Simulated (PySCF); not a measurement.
**MO for M along the sixth-period p block**

PBE0 with double-zeta basis sets in PySCF, for the lowest determinant that a PBE0 search found; no spin–orbit coupling. De refers to high-spin ground-configuration atoms. A positive dipole means M(−)O(+).

| M | basis | state (unpaired electrons) | Re (Å) | ωe (cm⁻¹) | De (eV) | μ (D) |
| --- | --- | --- | --- | --- | --- | --- |
| Tl | cc-pVDZ-PP/cc-pVDZ | doublet (π ↑) | 2.191 | 477 | 2.97 | -3.20 |
| Pb | def2-SVP | singlet (closed shell) | 1.929 | 778 | 4.33 | -4.38 |
| At | def2-SVP | doublet (π ↑) | 2.037 | 590 | 1.89 | -2.76 |

The shortest bond is that of PbO (1.929 Å), the longest that of TlO (2.191 Å). PbO is bound most strongly (4.33 eV) and AtO least (1.89 eV).

The rows differ in basis set, which adds steps of its own.

The state changes along the series, so neighbouring rows are not always alike in their bonding.

Spin–orbit coupling is left out, which matters for elements this heavy, above all for dissociation energies. States were picked by a PBE0 search and need not be the measured ground states.
